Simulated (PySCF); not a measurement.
Geometry:
```
atom   x (Å)   y (Å)   z (Å)
 In1  -0.939   1.257   0.449
  C2  -1.297   1.161   2.570
  C3  -1.458   2.473  -1.250
  C4  -1.368  -0.931  -0.292
  C5  -2.425  -1.537  -0.457
 In6   0.927  -1.263  -0.455
  C7   1.415  -2.464   1.264
  C8   1.335  -1.210  -2.569
  C9   1.361   0.930   0.251
 C10   2.375   1.602   0.422
 H11  -0.863   0.229   2.958
 H12  -0.822   2.014   3.075
 H13  -2.375   1.171   2.782
 H14  -1.086   3.499  -1.118
 H15  -0.999   2.037  -2.148
 H16  -2.549   2.500  -1.380
 H17  -3.351  -2.067  -0.604
 H18   1.034  -1.964   2.165
 H19   2.504  -2.584   1.354
 H20   0.950  -3.457   1.181
 H21   2.416  -1.120  -2.748
 H22   0.826  -0.340  -3.006
 H23   0.965  -2.123  -3.057
 H24   3.266   2.189   0.575
```

Geometry: PBE0-D3(BJ)/def2-SVP; GIAO shifts from PySCF, gas phase, scalar relativity only through the core potential, averaged over equivalent atoms.

At PBE0/pcSseg-1 (def2-TZVP on In) (306 basis functions):
```
                                          atoms  δ (ppm)
                                         C5/C10    128.7
                                          C4/C9     98.7
                                    C2/C3/C7/C8     -4.6
                                        H17/H24     2.63
H11/H12/H13/H14/H15/H16/H18/H19/H20/H21/H22/H23     0.20
```

Shifts are taken against calculated references (same method and geometry level): TMS for $^{13}$C (σref 184.41), $^{1}$H (σref 31.27).

Q: Predict the values at B3LYP/pcSseg-1 (def2-TZVP on In) on the same geometry.

A: 
```
                                          atoms  δ at B3LYP/pcSseg-1 (def2-TZVP on In)  change
                                         C5/C10                                  126.0    -2.7
                                          C4/C9                                   98.6    -0.1
                                    C2/C3/C7/C8                                   -3.7    +0.9
                                        H17/H24                                   2.54   -0.09
H11/H12/H13/H14/H15/H16/H18/H19/H20/H21/H22/H23                                   0.25   +0.05
```

Shifts are taken against calculated references (same method and geometry level): TMS for $^{13}$C (σ = 179.24 ppm), $^{1}$H (σ = 31.38 ppm).

The largest change is at C5/C10 (carbon bonded to C, H). Cost: 306 basis functions. The order of the carbon signals is the same at both levels.

In is described by an effective core potential, so it has no shielding of its own here; spin–orbit effects on the atoms bonded to it, which can be large, are absent, and the values of these neighbours are rough.

Wall-clock times with 24 atoms in the input: B3LYP/pcSseg-1 In:def2-TZVP NMR shielding, 31 s; PBE0/pcSseg-1 In:def2-TZVP NMR shielding, 44 s. They ran on 2 threads of AMD EPYC 9R45. This isn't a like-for-like benchmark. The hosts were shared with other jobs, which can slow a run.
